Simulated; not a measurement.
`C=[C](F)[InH][CH3]` and `C=C(F)BC` differ in one element.

PBE0-D4/def2-TZVP geometries, multiplicity 1. Each molecule was computed in one conformer, which needn't be the lowest.

Elements past krypton have def2 core potentials.

| property | `C=[C](F)[InH][CH3]` |
| --- | --- |
| HOMO energy (PBE0/def2-TZVPP) / eV | -7.48 |
| zero-point energy (PBE0-D4/def2-TZVP) / kJ/mol | 196.3 |
| HOMO–LUMO gap (PBE0/def2-TZVPP) / eV | 5.82 |
| HOMO energy (B3LYP/def2-TZVPP) / eV | -7.25 |
| LUMO energy (PBE0/def2-TZVPP) / eV | -1.66 |
| LUMO energy (B3LYP/def2-TZVPP) / eV | -1.94 |

Task: What does the change do to each property? (An estimate is asked.)

Result: the program gave:
```
                                      property  `C=C(F)BC`  shift
            HOMO energy (PBE0/def2-TZVPP) / eV       -7.94  -0.46
zero-point energy (PBE0-D4/def2-TZVP) / kJ/mol       219.6   23.3
          HOMO–LUMO gap (PBE0/def2-TZVPP) / eV        5.95   0.13
           HOMO energy (B3LYP/def2-TZVPP) / eV       -7.72  -0.47
            LUMO energy (PBE0/def2-TZVPP) / eV       -1.98  -0.32
           LUMO energy (B3LYP/def2-TZVPP) / eV       -2.19  -0.25
```

With PBE0 the HOMO falls by 0.46 eV and the LUMO falls by 0.32 eV, so the gap widens by about 0.14 eV. PBE moves the HOMO by -0.46 eV and ωB97M-V by -0.44 eV.

B3LYP here is the variant with VWN-RPA as its local correlation; programs differ in this.

Positive LUMOs are unbound, so they and the gaps depend on the basis.

Wall times of runs on species here (11 atoms): PBE0-D4/def2-TZVPP single point (2 runs), 1.1 to 3.5 s each; B97M-V/def2-TZVPP single point (2 runs), 3 to 11 s each; wB97M-V/def2-TZVPP single point (2 runs), 3.9 to 13 s each; PBE0-D4/def2-TZVP relaxation (2 runs), 9 to 49 s each; PBE0-D4/def2-TZVP vibrational analysis (2 runs), 59 s to 3.2 min each. They ran on 4 threads of Arm Neoverse V2 or Intel Xeon 6975P-C. The hosts were shared, and the program was a development build.
